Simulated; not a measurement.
Fm35+, configuration [Kr] 4d10 4f14 5s2 5p3 (the NIST ground configuration).

All-electron calculation, scalar-relativistic Kohn-Sham, SCAN, spin-polarised, spherical densities, finite nucleus; open shells are filled with parallel spins first (spin-orbit coupling, left out, can overturn this in heavy ions); meta-GGA in the generalised Kohn-Sham scheme; Fermi nuclear charge, rms radius 5.89 fm (estimated from 0.836 A^(1/3) + 0.57 fm). Program: a radial shooting solver on a logarithmic mesh with Libxc functionals.

Energy parts (hartree):
| part | energy |
|---|---|
| total | -34121.3808 |
| kinetic | 41814.3705 |
| electron-nucleus | -85117.9480 |
| Hartree | 9688.3206 |
| exchange-correlation | -506.1239 |

Orbitals (lengths in bohr, moments of r in powers of bohr; <r^-3> diverges for s and p1/2):
orbital,occ.,eigenvalue (hartree),<r>,<1/r>,<r^-3>
1s up,1,-5286.249,0.01200,143.8,-
1s down,1,-5286.202,0.01200,143.8,-
2s up,1,-1056.493,0.05028,33.99,-
2s down,1,-1056.460,0.05028,33.99,-
2p up,3,-857.2436,0.04809,26.93,68420
2p down,3,-857.1967,0.04809,26.92,68420
3s up,1,-304.2674,0.1299,12.43,-
3s down,1,-304.2259,0.1299,12.43,-
3p up,3,-249.7599,0.1361,10.48,17240
3p down,3,-249.7161,0.1360,10.48,17230
3d up,5,-208.4642,0.1244,9.611,1758
3d down,5,-208.4164,0.1244,9.611,1758
4s up,1,-109.9246,0.2770,5.487,-
4s down,1,-109.8761,0.2772,5.480,-
4p up,3,-91.92345,0.3007,4.735,4851
4p down,3,-91.88948,0.3007,4.732,4841
4d up,5,-75.97127,0.3088,4.289,464.5
4d down,5,-75.91624,0.3085,4.291,464.6
4f up,7,-60.07546,0.2949,3.969,109.1
4f down,7,-59.99914,0.2944,3.974,109.4
5s up,1,-52.42986,0.5296,2.726,-
5s down,1,-51.98530,0.5275,2.746,-
5p up,3,-45.80860,0.5762,2.423,1594

The highest occupied level is 5p up at -1246.5 eV. The spin density at the nucleus is -124.7 e/bohr^3 (1s -45.4, 2s 23.7, 3s 82.6, 4s 167.4, 5s -353.1). Spin moment in Bohr magnetons: 3. The density falls to 0.001 e/bohr^3 at r = 1.27 bohr. For comparison, the ionisation energy in NIST's Atomic Spectra Database is 1230 eV (theoretical). In exact Kohn-Sham theory the highest level is minus the ionisation energy, but local and semilocal functionals leave it too shallow, through self-interaction and a potential that decays too fast; potentials with the right tail come closer. The electron density at the nucleus is 1.368e+07 e/bohr^3 (large components only). Summed over all electrons, <r^2> = 5.385 bohr^2, which gives a Langevin (diamagnetic) susceptibility term of -4.27 x 10^-6 cm^3/mol.

Empty levels of this run are not shown, since the potential may be unsettled where no density lies.

The calculation behind this took 0.28 s on one thread (processor not recorded).
